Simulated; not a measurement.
CH$_{6}$AlBOS, SMILES `B[O][AlH][CH2]S`. Total charge 0; spin multiplicity 1. The geometry is a stationary point of PBE0-D4/def2-TZVP. It is one conformer, not always the lowest.

```xyz
11

B     1.126    2.145    0.883
O     1.132    0.876    0.471
Al    0.976   -0.708   -0.070
C    -0.799   -1.355   -0.572
S    -2.050   -0.076   -0.360
H     1.290    3.029    0.082
H     0.969    2.388    2.051
H     2.272   -1.602   -0.147
H    -0.757   -1.692   -1.614
H    -1.029   -2.233    0.042
H    -3.128   -0.771   -0.765
```

(1) What is the dipole moment at B3LYP/def2-TZVPP? (Estimate.)

(2) And with PBE, r2SCAN, ωB97M-V? (Best estimate.)

(3) Give the Mulliken charges with B3LYP, r2SCAN, ωB97M-V in def2-TZVPP. (Best estimate.)

Answers

(1) Computed: 2.58 D, with components (-0.02, -2.45, -0.80) D in this frame, pointing from negative to positive charge.

(2) The program gave: PBE 2.63 D, r2SCAN 2.64 D, ωB97M-V 2.59 D.

(3) Computed: 
| atom | B3LYP | r2SCAN | ωB97M-V |
| --- | --- | --- | --- |
| B1 | 0.12 | 0.20 | 0.06 |
| O2 | -0.28 | -0.33 | -0.28 |
| Al3 | 0.48 | 0.55 | 0.47 |
| C4 | -0.32 | -0.27 | -0.41 |
| S5 | -0.18 | -0.19 | -0.16 |
| H6 | -0.01 | -0.04 | 0.02 |
| H7 | -0.01 | -0.04 | 0.02 |
| H8 | -0.12 | -0.13 | -0.09 |
| H9 | 0.11 | 0.09 | 0.14 |
| H10 | 0.11 | 0.09 | 0.14 |
| H11 | 0.09 | 0.08 | 0.10 |

B3LYP here is the variant with VWN-RPA as its local correlation; programs differ in this.

Wall times of runs on this molecule (11 atoms): PBE0-D4/def2-TZVPP single point, 2.8 s; wB97M-V/def2-TZVPP single point, 11 s; PBE0-D4/def2-TZVP relaxation, 44 s. They ran on 4 threads of Arm Neoverse V2. The hosts were shared with other jobs. The program was a development build.
